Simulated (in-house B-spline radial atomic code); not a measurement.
## The lawrencium ion Lr⁷⁺: [Rn] (5f5/2)6 (5f7/2)4

Computed with a radial B-spline atomic code at the basis-set limit: Dirac-Hartree-Fock, average of the jj configuration, Fermi nucleus of rms radius 5.94651 fm.

Effective charges: Z_r = [3n² - l(l+1)]/(2<r>) from the radius, Z_e = n√(-2ε) from the energy, and Slater's rules. Values are occupation-weighted means over j. An effective charge above Z reflects the relativistic contraction of the inner shells.

| shell | electrons | ε (eV) | <r> (bohr) | Z_r | Z_e | Slater |
| --- | --- | --- | --- | --- | --- | --- |
| 1s | 2 | -154300 | 0.01143 | 131.22 | 106.49 | 102.70 |
| 2s | 2 | -30445 | 0.04703 | 127.58 | 94.61 | 98.85 |
| 2p | 6 | -24909 | 0.04527 | 110.46 | 85.58 | 98.85 |
| 3s | 2 | -8132 | 0.1233 | 109.52 | 73.34 | 91.75 |
| 3p | 6 | -6591.2 | 0.129 | 96.89 | 66.03 | 91.75 |
| 3d | 10 | -5171.2 | 0.1203 | 87.32 | 58.49 | 81.85 |
| 4s | 2 | -2335 | 0.2654 | 90.41 | 52.40 | 75.25 |
| 4p | 6 | -1819.5 | 0.2878 | 79.91 | 46.26 | 75.25 |
| 4d | 10 | -1288.1 | 0.3004 | 69.90 | 38.92 | 63.85 |
| 4f | 14 | -806.36 | 0.2895 | 62.17 | 30.79 | 52.45 |
| 5s | 2 | -649.4 | 0.5383 | 69.67 | 34.54 | 45.35 |
| 5p | 6 | -477.24 | 0.6044 | 60.39 | 29.61 | 45.35 |
| 5d | 10 | -289.13 | 0.6972 | 49.48 | 23.05 | 31.85 |
| 6s | 2 | -182.21 | 1.127 | 47.93 | 21.96 | 16.75 |
| 6p | 6 | -131.36 | 1.327 | 39.95 | 18.64 | 16.75 |
| 5f | 10 | -126 | 0.8774 | 35.90 | 15.22 | 21.85 |

The least bound orbital is 6p3/2 at -122.4 eV, and it is also the most diffuse (<r> = 1.389 bohr).

For the 1s electron the small component carries 16.7 % of the norm, the zero-frequency Breit interaction raises the level by 766.2 eV, self-energy by 565.1 eV, and vacuum polarisation lowers it by 169.1 eV.

The density falls to 0.001 bohr⁻³ at 2.783 bohr; Σ<r²> = 35.679 bohr² gives, by the non-relativistic formula and without the paramagnetism of open shells, a Langevin diamagnetic susceptibility of -28.26×10⁻⁶ cm³/mol.

The run behind this took 1.9 s on one thread (processor not recorded).
